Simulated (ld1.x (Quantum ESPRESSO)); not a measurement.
# Pseudopotential generation for neptunium: PAW, PBE, fully relativistic.

```json
{
  "Element": "neptunium (Np)",
  "Generator": "ld1.x (Quantum ESPRESSO) 7.5",
  "Type": "PAW",
  "Functional": "PBE",
  "Relativity": "fully relativistic",
  "Frozen core": "[Xe] 4f14 5d10",
  "Valence charge": "15",
  "Reference configuration": "5f4 6s2 6p6 6d1 7s0 7p0 (charge +2)",
  "Partial waves": "6s (bound): rcut 1.95, rcutus 2.50 bohr; 7s (bound, empty): rcut 1.95, rcutus 2.50 bohr; 6p (bound): rcut 2.35, rcutus 2.90 bohr; 7p (bound, empty): rcut 2.35, rcutus 2.90 bohr; 6d (bound): rcut 2.70, rcutus 3.75 bohr; 6d channel at -0.65 Ry: rcut 2.70, rcutus 3.75 bohr; 5f (bound): rcut 1.25, rcutus 1.40 bohr; 5f channel at 1.25 Ry: rcut 1.25, rcutus 1.40 bohr",
  "Local potential": "all-electron potential smoothed inside 2.55 bohr (lloc = -1)",
  "Core correction": "Bessel-smoothed model core, default radius (core density twice the valence density)",
  "Augmentation charge": "BESSEL, radius 1.15 bohr"
}
```

Open shells are filled in proportion to 2j + 1 (rel_dist='average').

Calculated quality:

```json
{"Configuration tests": "test run stopped at test 1 of 7 (negative rho)"}
```

The ghost test of this file was not conclusive.

Generation and tests took about 4.4 s on one core of a shared server CPU.
